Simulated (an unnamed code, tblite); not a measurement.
M(CO)(CN) with several metals: gap (eV) at several levels, gas phase, relaxed structures; the unnamed code, xTB through tblite. Core potentials for Ag, Au in the def2 sets, no spin–orbit coupling. Names give formal oxidation states. The structures are stationary points that may keep the symmetry of their start.

| species | state | geometry | GFN2-xTB | PBE-D4/def2-SVP | PBE-D4/def2-TZVP | r2SCAN-D4/def2-TZVP | B3LYP-D4/def2-TZVP | PBE0-D4/def2-TZVP |
| --- | --- | --- | --- | --- | --- | --- | --- | --- |
| Au(CO)(CN) (AuC2NO) | singlet | PBE-D4/def2-SVP | 0.94 | 3.73 | 3.81 | 4.18 | 5.39 | 5.88 |
| Ag(CO)(CN) (AgC2NO) | singlet | PBE0-D4/def2-SVP | 1.46 | 2.92 | 3.05 | 3.47 | 4.94 | 5.37 |

Estimate the rows for Cu(CO)(CN) (CuC2NO) (singlet, PBE0-D4/def2-SVP geometry).


| species | state | geometry | GFN2-xTB | PBE-D4/def2-SVP | PBE-D4/def2-TZVP | r2SCAN-D4/def2-TZVP | B3LYP-D4/def2-TZVP | PBE0-D4/def2-TZVP |
| --- | --- | --- | --- | --- | --- | --- | --- | --- |
| Cu(CO)(CN) (CuC2NO) | singlet | PBE0-D4/def2-SVP | 1.06 | 3.02 | 3.17 | 3.52 | 5.00 | 5.50 |

Over the 3 species that have every level, the mean is 1.15 at GFN2-xTB, 3.22 at PBE-D4/def2-SVP, 3.34 at PBE-D4/def2-TZVP, 3.72 at r2SCAN-D4/def2-TZVP, 5.11 at B3LYP-D4/def2-TZVP, 5.58 at PBE0-D4/def2-TZVP. Orbital gaps grow with the share of exact exchange and aren't one observable across functionals.

Timing: runs behind this (inputs of 5 atoms), on AMD EPYC 7B13 or AMD EPYC 9R45. Among them: r2SCAN-D4/def2-TZVP single point in the unnamed code (9 runs), 1.8 to 74 s each on 2 to 4 threads. The times give a sense of scale. The hosts were shared, and the unnamed code was a development build.
